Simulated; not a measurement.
Reaction (ligand exchange at the Al–Br bond): `[OH][Al]([Cl])[Br]` + CH₃OH → `C[O][Al]([OH])[Cl]` + HBr

Program: an electronic-structure code. Geometries: PBE0-D4/def2-TZVP. ΔE: electronic, gas phase. CBS: MP2 limit from def2 TZ/QZ plus the TZ coupled-cluster correction, frozen cores. This one scheme is used for every species. Functionals use def2-TZVPP. B3LYP here is the variant with VWN-RPA as its local correlation; programs differ in this. HSE06 is defined as in plane-wave codes. For Br outer-core shells are correlated without core-valence functions, which leaves a few kJ/mol of doubt a bond. Scalar relativity is left out up to krypton. One conformer a species, not always the lowest.

| level | ΔE (kJ/mol) | difference from CCSD(T)/CBS |
| --- | --- | --- |
| PBE-D4 | 28.5 | 0.5 |
| revPBE-D4 | 28.4 | 0.4 |
| BLYP-D4 | 17.2 | -10.8 |
| r2SCAN-D4 | 26.0 | -2.0 |
| B97M-V | 23.7 | -4.3 |
| PBE0-D4 | 31.5 | 3.5 |
| r2SCANh-D4 | 27.2 | -0.8 |
| r2SCAN0-D4 | 28.8 | 0.8 |
| HSE06-D4 | 32.1 | 4.1 |
| BHLYP-D4 | 24.2 | -3.8 |
| CAM-B3LYP-D4 | 17.3 | -10.7 |
| ωB97X-V | 25.1 | -2.9 |
| ωB97M-V | 25.6 | -2.4 |
| B2PLYP | 22.2 | -5.8 |
| PBE-QIDH | 31.1 | 3.1 |
| revPBE | 32.0 | 4.0 |
| BLYP | 19.0 | -9.0 |
| r2SCAN | 26.6 | -1.4 |
| PBE0 | 32.3 | 4.3 |
| B3LYP | 21.6 | -6.4 |
| r2SCANh | 27.7 | -0.3 |
| r2SCAN0 | 29.3 | 1.3 |
| HSE06 | 32.8 | 4.8 |
| BHLYP | 23.6 | -4.4 |
| CAM-B3LYP | 18.0 | -10.0 |
| LC-ωPBE | 26.5 | -1.5 |
| RPA@PBE/def2-TZVPP | 19.3 | -8.7 |
| HF/def2-SVP | 27.5 | -0.5 |
| MP2/def2-SVP | 22.9 | -5.1 |
| CCSD(T)/def2-SVP | 20.6 | -7.4 |
| HF/def2-TZVPP | 29.1 | 1.1 |
| MP2/def2-TZVPP | 25.4 | -2.6 |
| SCS-MP2/def2-TZVPP | 22.5 | -5.5 |
| CCSD/def2-TZVPP | 22.8 | -5.2 |
| CCSD(T)/def2-TZVPP | 22.9 | -5.1 |
| HF/def2-QZVPP | 27.6 | -0.4 |
| MP2/def2-QZVPP | 27.9 | -0.1 |
| SCS-MP2/def2-QZVPP | 24.9 | -3.1 |
| HF/CBS(def2) | 27.4 | -0.6 |
| MP2/CBS(def2) | 30.6 | 2.6 |
| CCSD(T)/CBS | 28.0 | 0 |

Largest T1 diagnostic among the species: 0.011.

From BLYP to BHLYP (50 % exact exchange), in def2-TZVPP and without D4, ΔE moves by +4.6 kJ/mol. Leaving LDA and LC-ωPBE aside and taking each functional with its dispersion term where it has one, the values spread over 14.9 kJ/mol, from BLYP-D4 to HSE06-D4. LDA lies −7.4 kJ/mol from PBE without D4.

CCSD(T)/CBS has its own doubt, a few kJ/mol and more with outer-core shells, so smaller differences from it don't rank the levels.

Wall times of runs on species here (2 to 9 atoms): LC-wPBE/def2-TZVPP single point (2 runs), 0.55 to 1.8 s each; PBE-D4/def2-TZVPP single point (4 runs), 0.55 to 4.4 s each; B3LYP-D4/def2-TZVPP single point (4 runs), 0.55 to 9.5 s each; r2SCAN-D4/def2-TZVPP single point (4 runs), 1.1 to 10 s each; PBE0-D4/def2-TZVP relaxation (4 runs), 2.5 to 52 s each; PBE0-D4/def2-TZVP vibrational analysis (4 runs), 3.5 s to 2.7 min each. They ran on 2 to 4 threads of AMD EPYC 7R13 or Intel Xeon at 2.6 GHz (where recorded). Some hosts were shared with other jobs. The program was a development build.
